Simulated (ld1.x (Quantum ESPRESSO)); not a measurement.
**Transferability test, TM potential for Np**

```
Element                 : Np
Generator               : ld1.x (Quantum ESPRESSO) 7.5
Type                    : norm-conserving Troullier–Martins (Kleinman–Bylander form)
Functional              : PW91
Relativity              : scalar-relativistic
Frozen core             : [Xe] 4f14 5d10
Valence charge          : 15
Reference configuration : 5f4 6s2 6p6 6d1 7s0 7p0 (charge +2)
Partial waves           : 6p (bound): rc 1.62 bohr; 6d (bound): rc 2.25 bohr; 5f (bound): rc 1.60 bohr; 6s (bound): rc 1.60 bohr
Local potential         : the s channel
Core correction         : a·sin(br)/r model core inside 0.95 bohr
```

Energies are relative to the spin-unpolarised reference configuration 5f4 6s2 6p6 6d1 7s0 7p0; without spin polarisation the order of configurations can differ from experiment. Not all tests gave a result: 2 of 7 tests not solved or not reliable. Left out of the table: 5f4 6s2 6p6 6d0 7s2 7p1 (pseudo-atom not self-consistent, printed error +104 eV); 5f4 6s2 6p6 6d1 7s0 7p2 (solver errors, printed error -7.6 eV).

```json
{"valence configuration": "5f4 6s2 6p6 6d1 7s2 7p0", "charge": "0", "ΔE all-electron (eV)": "-19.153", "error AE − PS (meV)": "+178"}
{"valence configuration": "5f3 6s2 6p6 6d2 7s1 7p0", "charge": "+1", "ΔE all-electron (eV)": "-8.577", "error AE − PS (meV)": "+100"}
{"valence configuration": "5f5 6s2 6p6 6d1 7s0 7p0", "charge": "+1", "ΔE all-electron (eV)": "-11.809", "error AE − PS (meV)": "-79"}
```

What are ΔE and the potential's error for 5f4 6s2 6p6 6d0 7s0 7p0?

ΔE = 18.425 eV all-electron; the error (AE − PS) is -13 meV.

What are ΔE and the potential's error for 5f4 6s2 6p6 6d1 7s1 7p0?

ΔE = -12.289 eV all-electron; the error (AE − PS) is +115 meV.

These tests converged, but a pseudo level misses the all-electron one widely, so the file describes the atom poorly there or has found another state: 5f4 6s2 6p6 6d0 7s0 7p0: empty 7p by 11.4 eV.

Run time: the run behind this took 5.4 s of wall time on one thread (processor not recorded).
